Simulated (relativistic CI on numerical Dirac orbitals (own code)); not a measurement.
## Electric-dipole lines of Fr XLVII

Calculated at this level of theory: Dirac-Coulomb-Breit CI, separate exchange-only KLI orbitals for each configuration, a model potential for QED, unscaled Slater integrals (own radial code, finite nucleus).

Configuration list (outside the closed core [Ar] 3d10): 4s2 4p6 4d5, 4s2 4p6 4d4 4f, 4s2 4p5 4d6, 4s2 4p5 4d5 4f, 4s 4p6 4d6, 4s 4p6 4d5 4f, 4s2 4p6 4d4 5s, 4s2 4p6 4d3 4f 5s, 4s2 4p6 4d4 5p, 4s2 4p6 4d4 5d, 4s2 4p5 4d5 5s, 4p6 4d6 4f, 4s2 4p6 4d4 5f, 4s2 4p6 4d3 5s 5p, 4s 4p6 4d4 4f 5s, 4s2 4p6 4d4 5g, 4s2 4p6 4d4 6s, 4p6 4d7, 4p5 4d8, 4p5 4d7 4f, 4s2 4p6 4d3 5s2, 4s2 4p6 4d2 4f 5s2, 4s2 4p5 4d3 4f 5s2, 4s 4p6 4d3 4f 5s2. Double excitations out of closed p, d and f shells are left out; levels of such configurations are missing from the list, as are those of other unlisted configurations, and high levels can miss mixing partners. These lack a partner that the ground configuration has and come out too high: 4s2 4p5 4d5 5s.

```
λ vac (Å)                     Lower                          Upper   A (s⁻¹)  E lower (10³ cm⁻¹)  E upper (10³ cm⁻¹)
   36.182    4s2 4p6 4d5 4D_3/2 [5]   4s2 4p6 4d4 4f 4D°_3/2 [328]  2.15e+12               341.9              3105.7
   36.229    4s2 4p6 4d5 6S_5/2 [2]   4s2 4p6 4d4 4f 4D°_7/2 [299]  1.78e+12               284.4              3044.7
   36.248    4s2 4p6 4d5 4G_7/2 [3]   4s2 4p6 4d4 4f 2G°_9/2 [321]  1.17e+12               333.4              3092.1
   36.265    4s2 4p6 4d5 6S_5/2 [2]   4s2 4p6 4d4 4f 6P°_3/2 [296]  2.88e+12               284.4              3041.9
   36.319    4s2 4p6 4d5 2D_5/2 [1]   4s2 4p6 4d4 4f 2D°_5/2 [167]  5.93e+12                 0.0              2753.4
   36.333   4s2 4p6 4d5 2H_11/2 [4]  4s2 4p6 4d4 4f 2H°_11/2 [322]  1.70e+12               340.4              3092.7
   36.405    4s2 4p6 4d5 4G_7/2 [3]   4s2 4p6 4d4 4f 2D°_5/2 [314]  1.26e+12               333.4              3080.2
   36.428    4s2 4p6 4d5 4G_7/2 [3]   4s2 4p6 4d4 4f 2F°_7/2 [313]  1.79e+12               333.4              3078.5
   36.488    4s2 4p6 4d5 2D_5/2 [1]   4s2 4p6 4d4 4f 2P°_3/2 [159]  4.50e+12                 0.0              2740.6
   36.513    4s2 4p6 4d5 6S_5/2 [2]   4s2 4p6 4d4 4f 2F°_5/2 [288]  2.32e+12               284.4              3023.2
   36.569    4s2 4p6 4d5 2F_7/2 [9]   4s2 4p6 4d4 4f 2G°_9/2 [343]  4.46e+12               395.7              3130.2
   36.616   4s2 4p6 4d5 2H_11/2 [4]  4s2 4p6 4d4 4f 2I°_13/2 [309]  1.87e+12               340.4              3071.4
   36.622    4s2 4p6 4d5 2G_9/2 [6]  4s2 4p6 4d4 4f 2H°_11/2 [322]  3.43e+12               362.1              3092.7
   36.624    4s2 4p6 4d5 2D_5/2 [1]   4s2 4p6 4d4 4f 4D°_7/2 [154]  3.88e+12                 0.0              2730.4
   36.630    4s2 4p6 4d5 2G_9/2 [6]   4s2 4p6 4d4 4f 2G°_9/2 [321]  2.87e+12               362.1              3092.1
   36.664    4s2 4p6 4d5 6S_5/2 [2]   4s2 4p6 4d4 4f 2F°_5/2 [285]  2.01e+12               284.4              3011.9
   36.675    4s2 4p6 4d5 2D_5/2 [7]   4s2 4p6 4d4 4f 2F°_5/2 [329]  2.06e+12               379.4              3106.1
   36.682   4s2 4p6 4d5 2H_11/2 [4]  4s2 4p6 4d4 4f 2I°_13/2 [306]  2.86e+12               340.4              3066.6
   36.714   4s2 4p6 4d5 2D_3/2 [10]   4s2 4p6 4d4 4f 2F°_5/2 [374]  3.18e+12               475.8              3199.5
   36.753    4s2 4p6 4d5 4D_3/2 [5]   4s2 4p6 4d4 4f 4F°_5/2 [305]  2.57e+12               341.9              3062.7
   36.795    4s2 4p6 4d5 4G_7/2 [3]   4s2 4p6 4d4 4f 4D°_5/2 [301]  1.54e+12               333.4              3051.1
   36.813    4s2 4p6 4d5 2G_9/2 [6]   4s2 4p6 4d4 4f 2F°_7/2 [313]  2.66e+12               362.1              3078.5
   36.909   4s2 4p6 4d5 2H_11/2 [4]  4s2 4p6 4d4 4f 2H°_11/2 [300]  3.14e+12               340.4              3049.8
   36.918    4s2 4p6 4d5 4G_7/2 [3]   4s2 4p6 4d4 4f 2G°_9/2 [297]  1.20e+12               333.4              3042.1
   36.938    4s2 4p6 4d5 2D_5/2 [7]   4s2 4p6 4d4 4f 2F°_7/2 [316]  1.35e+12               379.4              3086.7
   36.960    4s2 4p6 4d5 4G_7/2 [3]   4s2 4p6 4d4 4f 2G°_9/2 [295]  1.63e+12               333.4              3039.0
   37.145   4s2 4p6 4d5 2D_3/2 [10]   4s2 4p6 4d4 4f 2D°_3/2 [362]  3.21e+12               475.8              3167.9
   37.161    4s2 4p6 4d5 2F_7/2 [9]   4s2 4p6 4d4 4f 2F°_7/2 [316]  1.34e+12               395.7              3086.7
   37.207    4s2 4p6 4d5 2G_9/2 [6]  4s2 4p6 4d4 4f 2H°_11/2 [300]  1.00e+12               362.1              3049.8
   42.587  4s2 4p6 4d5 2I_13/2 [15]     4s2 4p5 4d6 2H°_11/2 [289]  9.17e+11               677.3              3025.4
```

Terms are leading LS components. Brackets give the number of a level in order of energy, since labels repeat. The list gives strong lines, with weight on those to low levels, without lines whose two gauges differ by over a factor of 2.5, among the lowest 400 of 10805 levels, so that lines to higher ones, which can be the strongest, are missing. Levels whose partners in the same complex of configurations lie outside the list can be far off, and so can their lines. Rates are taken at the computed energies, electric ones in the length gauge.

At this charge energies of transitions that change n are usually good to better than 1 %, and those within a shell (Δn = 0) to a few per cent.

LS names give the leading component of a level, which can be under half, so a name can repeat, a term be missing and a line seem to break the LS rules.

Run time: the calculation behind this took 23 s of wall time on one thread of Intel Xeon Platinum 8259CL (Skylake/Cascade Lake). The host was shared with other jobs.
